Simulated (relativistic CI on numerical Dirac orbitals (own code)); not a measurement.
## Charge states of berkelium

Calculated at this level of theory: Dirac-Coulomb-Breit CI, separate exchange-only KLI orbitals for each configuration, QED by a radiative potential, valence Slater integrals scaled by 0.9 (own radial code, finite nucleus).

Each species is treated in one configuration, given outside its closed core. Radial values are for the open shell of highest l, unscaled and averaged over j; ζ includes the Breit term. Labels give the leading LS character, summed over repeated terms.

```
  Ion      Configuration  Its lowest level  LS weight (%)  ζ (cm⁻¹)  F² (cm⁻¹)  F⁴ (cm⁻¹)  ⟨r⟩ (bohr)  ⟨r²⟩ (bohr²)
   Bk             5f⁹7s²           ⁶H°15/2             74      3069      78340      50610       1.259          2.03
  Bk+              5f⁹7s                 ?              ?         ?          ?          ?           ?             ?
 Bk2+                5f⁹           ⁶H°15/2             75      3020      80000      51770       1.229         1.867
 Bk3+                5f⁸               ⁷F6             77      3223      84900      55300       1.167         1.646
 Bk4+                5f⁷            ⁸S°7/2             80      3436      89130      58390        1.12         1.493
 Bk5+                5f⁶     J = 0 (mixed)             42      3657      92920      61160       1.081         1.377
 Bk6+                5f⁵            ⁶H°5/2             61      3885      96360      63700       1.048         1.284
 Bk7+                5f⁴               ⁵I4             76      4119      99530      66050       1.019         1.206
Bk12+  4f¹⁴5d¹⁰5f³6s²6p²   J = 9/2 (mixed)             39      4453     108500      72740      0.9456         1.024
Bk13+  4f¹⁴5d¹⁰5f²6s²6p²     J = 4 (mixed)             38      4708     110900      74550      0.9263        0.9809
Bk14+   4f¹⁴5d¹⁰5f²6s²6p            ⁴I°9/2             59      4743     112300      75590      0.9162        0.9581
Bk15+     4f¹⁴5d¹⁰5f²6s²               ³H4             86      4781     113700      76650      0.9061        0.9358
Bk16+      4f¹⁴5d¹⁰5f6s²            ²F°5/2            100      5047                            0.8894        0.9006
Bk17+        4f¹⁴5d¹⁰6s²               ¹S0            100                                                          
Bk18+         4f¹⁴5d¹⁰6s             ²S1/2            100                                       1.102         1.346
Bk19+           4f¹⁴5d¹⁰               ¹S0            100                                                          
Bk20+            4f¹⁴5d⁹             ²D5/2            100     43580                            0.7294        0.5979
Bk21+            4f¹⁴5d⁸               ³F4             87     44630     145100     100100      0.7226        0.5868
Bk22+            4f¹⁴5d⁷             ⁴F9/2             60     45700     146300     101000       0.716         0.576
Bk23+            4f¹⁴5d⁶     J = 4 (mixed)             40     46770     147500     102000      0.7096        0.5657
Bk24+            4f¹⁴5d⁵   J = 5/2 (mixed)             26     47850     148800     102900      0.7034        0.5557
Bk25+            4f¹⁴5d⁴               ³P0             60     48940     149900     103800      0.6972         0.546
Bk26+            4f¹⁴5d³   J = 3/2 (mixed)             46     50040     151100     104600      0.6913        0.5367
Bk27+            4f¹⁴5d²               ³F2             74     51140     152300     105500      0.6854        0.5276
```

Fill in the row of Bk+.

Its lowest level ⁷H°8; LS weight (%) 76; ζ (cm⁻¹) 3046; F² (cm⁻¹) 78980; F⁴ (cm⁻¹) 51050; ⟨r⟩ (bohr) 1.246; ⟨r²⟩ (bohr²) 1.955.

At low charge ζ of a weakly bound d or f electron comes out too small.

Time and hardware: 24 timed runs behind this took 0.08 to 0.33 s of wall time each (median 0.11 s), on one thread (processor not recorded).
